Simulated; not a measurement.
Mean radius of the outermost occupied orbital (bohr) across the periodic table, ions of charge +3 in their NIST ground configurations, period by period with the f blocks last; some elements are not shown. Calculated with a radial shooting solver on a logarithmic mesh with Libxc functionals: scalar-relativistic Kohn-Sham, r2SCAN, spin-polarised, spherical densities, finite nucleus; open shells are filled with parallel spins first (spin-orbit coupling, left out, can overturn this in heavy ions); meta-GGA in the generalised Kohn-Sham scheme; Fermi nuclear charge, rms radius of each element as measured or else 0.836 A^(1/3) + 0.57 fm.

B 0.325(1s)  C 1.28(2s)  N 1.11(2s)  O 0.987(2s)  F 0.891(2s)  Ne 0.813(2s)
Mg 0.673(2s)  Al 0.621(2s)  Si 1.85(3s)  P 1.68(3s)  S 1.66(3p)  Cl 1.51(3p)  Ar 1.39(3p)
K 1.30(3p)  Ca 1.21(3p)  Sc 1.13(3p)  Ti 1.25(3d)  V 1.17(3d)  Cr 1.09(3d)  Mn 1.03(3d)  Fe 0.970(3d)  Co 0.961(3d)  Ni 0.909(3d)  Cu 0.862(3d)  Zn 0.821(3d)  Ga 0.784(3d)  Ge 1.85(4s)  As 1.75(4s)  Se 1.87(4p)  Br 1.75(4p)  Kr 1.65(4p)
Rb 1.58(4p)  Sr 1.49(4p)  Zr 1.82(4d)  Nb 1.70(4d)  Mo 1.59(4d)  Tc 1.50(4d)  Ru 1.42(4d)  Rh 1.37(4d)  Pd 1.31(4d)  Ag 1.25(4d)  Cd 1.19(4d)  In 1.15(4d)  Sn 2.12(5s)  Sb 2.02(5s)  Te 2.22(5p)  I 2.10(5p)  Xe 2.00(5p)
Cs 1.92(5p)  Ba 1.83(5p)  Lu 1.37(5p)  Hf 1.91(5d)  Ta 1.82(5d)  W 1.73(5d)  Re 1.66(5d)  Os 1.59(5d)  Ir 1.54(5d)  Pt 1.48(5d)  Au 1.43(5d)  Hg 1.38(5d)  Tl 1.33(5d)  Pb 2.08(6s)  Bi 2.01(6s)  Po 2.35(6p)  At 2.24(6p)  Rn 2.15(6p)
Fr 2.07(6p)  Ra 1.99(6p)  Lr 1.48(6p)  Rf 2.71(7s)  Db 2.04(6d)  Sg 1.96(6d)  Bh 1.88(6d)  Hs 2.33(7s)
La 1.76(5p)  Ce 1.72(5p)  Pr 1.69(5p)  Nd 1.66(5p)  Pm 1.63(5p)  Sm 1.60(5p)  Eu 1.58(5p)  Gd 1.55(5p)  Tb 1.52(5p)  Dy 1.49(5p)  Ho 1.46(5p)  Er 1.44(5p)  Tm 1.41(5p)  Yb 1.39(5p)
Ac 1.92(6p)  Th 1.87(6p)  Pa 1.83(6p)  U 1.79(6p)  Np 1.76(6p)  Pu 1.73(6p)  Am 1.70(6p)  Cm 1.67(6p)  Bk 1.64(6p)  Cf 1.61(6p)  Es 1.58(6p)  Fm 1.55(6p)  Md 1.53(6p)  No 1.50(6p)

Timing: 102 timed runs behind this needed 0.07 to 3.5 s of wall time each (median 0.17 s), on one thread (processor not recorded).
